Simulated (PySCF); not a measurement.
The vertical singlet excitations below were computed for one of the candidates. Level of theory: PySCF, TDDFT CAM-B3LYP/def2-SVPD, vertical, gas phase, core orbitals frozen in the response. Geometries: PBE0-D3(BJ)/def2-SVP, one conformer each.

```json
{"state": "S1", "E (eV)": "5.34", "λ (nm)": "232.3", "f": "0.015"}
{"state": "S2", "E (eV)": "5.95", "λ (nm)": "208.3", "f": "0.067"}
{"state": "S3", "E (eV)": "6.32", "λ (nm)": "196.3", "f": "0.059"}
{"state": "S4", "E (eV)": "6.58", "λ (nm)": "188.5", "f": "0.091"}
{"state": "S5", "E (eV)": "6.70", "λ (nm)": "185.1", "f": "0.036"}
{"state": "S6", "E (eV)": "7.03", "λ (nm)": "176.3", "f": "0.582"}
{"state": "S7", "E (eV)": "7.08", "λ (nm)": "175.2", "f": "0.250"}
{"state": "S8", "E (eV)": "7.15", "λ (nm)": "173.4", "f": "0.147"}
{"state": "S9", "E (eV)": "7.44", "λ (nm)": "166.6", "f": "0.013"}
{"state": "S10", "E (eV)": "7.52", "λ (nm)": "164.9", "f": "0.0095"}
```

Triplets computed (Tamm–Dancoff): 4.04, 4.59, 4.75, 5.27 eV.

Question: Which candidate is it? All have the formula C7H8FN.
A. `Cc1cc(F)ccc1N`
B. `NCc1cccc(F)c1`
C. `CNc1ccc(F)cc1`

Answer: B. Its S1, at 5.34 eV, is the highest among the candidates; the nearest of the others has S1 at 4.75 eV. S1 is HOMO→LUMO (38%), HOMO-1→LUMO (26%), HOMO-2→LUMO+1 (13%). Löwdin shares by element: HOMO carbon 41% or more, nitrogen 29% (atoms not listed hold the other 30%); LUMO carbon 69% or more (atoms not listed hold the other 31%). At the same level the other candidates give, for their lowest levels:
- `Cc1cc(F)ccc1N`: 4.75 eV (f 0.065); 5.51 eV (f 0.013); 5.69 eV (f 0.082); 6.25 eV (f 0.003); 6.44 eV (f 0.002); HOMO -7.10, LUMO 0.74 eV
- `CNc1ccc(F)cc1`: 4.55 eV (f 0.055); 5.36 eV (f 0.001); 5.56 eV (f 0.187); 6.01 eV (f 0.011); 6.33 eV (f 0.001); HOMO -6.91, LUMO 0.67 eV

The values belong to the conformer `[NH2:1][CH2:2][c:3]1[cH:4][cH:5][cH:6][c:7]([F:8])[cH:9]1`: N1–C2–C3–C4 -89°, H–N1–C2–C3 -58°, H–N1–C2–C3 58°.

Timing: 3 timed runs behind this (TDDFT CAM-B3LYP/def2-SVPD; inputs of 17 atoms) took 67 s to 7.7 min of wall time each, on one thread of Arm Neoverse V1 (where recorded). Some hosts were shared with other jobs.
